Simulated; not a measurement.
Results of a calculation; reference values are marked as such.
Removal energies from the mendelevium ion Md4+, [Rn] 5f11, by Delta-SCF beside the eigenvalue of the level emptied. Level of theory: scalar-relativistic Kohn-Sham, LDA (Slater exchange, Perdew-Wang correlation), spin-polarised, spherical densities, finite nucleus; Fermi nuclear charge, rms radius of each element as measured or else 0.836 A^(1/3) + 0.57 fm (a radial shooting solver on a logarithmic mesh with Libxc functionals). Open shells are filled with parallel spins first.

removed from,final configuration,Delta-SCF (eV),-eigenvalue (eV)
5f,[Rn] 5f10,60.975,52.093
6p,[Hg] 5f11 6p5,75.240,68.381
6s,[Xe] 4f14 5d10 5f11 6s1 6p6,115.26,107.38
5d,[Xe] 4f14 5d9 5f11 6s2 6p6,200.25,190.15

Run times: 5 timed runs behind this took 0.31 to 0.32 s of wall time each (median 0.31 s), on one thread (processor not recorded).
